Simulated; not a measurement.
Input (RI-MP2/def2-QZVPPD):
A basis named .json is the Basis Set Exchange file of that set.

Input:
```yaml
crystal:
  periodic: [false, false, false]
  atoms:
    - {symbol: Mo, position_ang: [-0.00000000, -0.00000000, -0.26259173]}
    - {symbol: O, position_ang: [0.00000000, 0.00000000, 1.37860660]}
basis:
  gaussian:
    orbitals: def2-QZVPPD.json
    fitting: {mean_field: def2-universal-jkfit, correlation: def2-QZVPPD-RIFIT.json}
total_charge: 1
magnetization: {spin_polarized: true, initial_magnetization: 3}
correlation: {method: mp2, electrons: outside_noble_gas}
```

End of the output:

```
integrals: 0.07 GiB planned
332 factors; integrals over basis functions are off by at most 1.2e0 eV
409 factors; integrals over basis functions are off by at most 2.0e0 eV
mean field: 0.28 GiB planned
mean field evaluation 1: about -3853.4006 eV, gradient 6.3e1 eV
mean field evaluation 2: about -3798.7246 eV, gradient 1.3e2 eV
mean field evaluation 4: about -3867.8242 eV, gradient 2.4e0 eV
mean field evaluation 8: about -3868.1017 eV, gradient 1.4e0 eV
mean field evaluation 16: about -3868.3866 eV, gradient 8.9e-1 eV
mean field evaluation 32: about -3655.5880 eV, gradient 1.3e2 eV
mean field evaluation 64: about -3842.5405 eV, gradient 8.7e1 eV
mean field evaluation 96: about -3868.2519 eV, gradient 4.9e-2 eV
mean field evaluation 128: about -3867.1609 eV, gradient 7.0e0 eV
mean field evaluation 160: about -3868.2229 eV, gradient 2.7e0 eV
mean field evaluation 192: about -3868.4045 eV, gradient 1.4e-1 eV
mean field evaluation 224: about -3868.1799 eV, gradient 3.4e0 eV
mean field evaluation 256: about -3868.3720 eV, gradient 5.8e-1 eV
mean field -3868.40895479 eV, -142.1614069868 hartree, gradient 9.3e-6 eV, S^2 4.372449; 25 other end points of the search recorded, 0 dependent functions left out
5 core orbitals not correlated
reference -3868.40895479 eV, -142.1614069868 hartree; 7, 4 occupied and 135, 138 virtual orbitals, 409 factors
second order -10.12145704 eV of doubles, -0.00000000 eV of singles
Total energy: -3878.53041183 eV, -142.5333636726 hartree
```

This state (charge 1, quartet) is run at the relaxed geometry of the species with charge 0 and multiplicity 3.

The determinant is spin-contaminated: <S^2> is 4.37 against 3.75 for a pure state.
